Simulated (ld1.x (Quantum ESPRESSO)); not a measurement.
**B (Z = 5) ultrasoft: all-electron and pseudo phase curves**

ld1.x (Quantum ESPRESSO) 7.5 input, shortened:

```
&input
   title='B', zed=5., rel=1, dft='WC', iswitch=3,
   config='[He] 2s2 2p0 3d-2'
 /
 &inputp
   pseudotype=3, tm=.true., lloc=-1, rcloc=1.20,
   nlcc=.true., new_core_ps=.true., rcore=1.15,
   which_augfun='PSQ', rmatch_augfun=1.05
 /
5
2S  1  0   2.00   0.00  1.05  1.35  0.0
2S  1  0   0.00   3.80  1.05  1.35  0.0
2P  2  1   0.00   0.00  1.35  1.80  0.0
2P  2  1   0.00   3.95  1.35  1.80  0.0
3D  3  2  -2.00  -0.15  1.20  1.45  0.0
 &test
   configts(1)='2s2 2p0'
 /
```

The phase is arctan(r·u′/u) with u = r·R(r), unwrapped; energies in Ry, scanned from -3 to 5 Ry. A pole is an energy at which the radial function vanishes at the test radius. The pseudo phase is shifted by a multiple of π to meet the all-electron one at the reference energy, and phase errors are pseudo minus all-electron; the curves can meet again beyond the range given. Levels narrower than the energy grid can be missing from the lists of poles.

```json
{"channel": "s", "radius (bohr)": "1.96", "reference energy (Ry)": "-1.43", "poles, all-electron": "0.41", "poles, pseudo": "0.41", "unbroken range about the reference energy with phases within 0.05 rad": "the whole range", "phase error 1 Ry above the reference energy (rad)": "-0.000"}
{"channel": "p", "radius (bohr)": "1.96", "reference energy (Ry)": "-0.97", "poles, all-electron": "0.46", "poles, pseudo": "0.46", "unbroken range about the reference energy with phases within 0.05 rad": "the whole range", "phase error 1 Ry above the reference energy (rad)": "+0.000"}
{"channel": "d", "radius (bohr)": "1.96", "reference energy (Ry)": "-0.15", "poles, all-electron": "none", "poles, pseudo": "none", "unbroken range about the reference energy with phases within 0.05 rad": "the whole range", "phase error 1 Ry above the reference energy (rad)": "+0.001"}
```

Phases in the s channel:

```tsv
E (Ry)	all-electron	pseudo
-3.00	1.030	1.030
-2.52	0.839	0.839
-2.04	0.394	0.394
-1.56	-0.486	-0.486
-1.08	-1.097	-1.097
-0.60	-1.353	-1.353
-0.12	-1.483	-1.483
0.36	-1.564	-1.564
0.84	-1.623	-1.624
1.32	-1.673	-1.674
1.80	-1.721	-1.721
2.28	-1.770	-1.770
2.76	-1.827	-1.827
3.24	-1.901	-1.901
3.72	-2.007	-2.007
4.20	-2.182	-2.182
4.68	-2.508	-2.509
```

Timing: the run behind this needed 1.2 s (wall time) on one thread (processor not recorded).
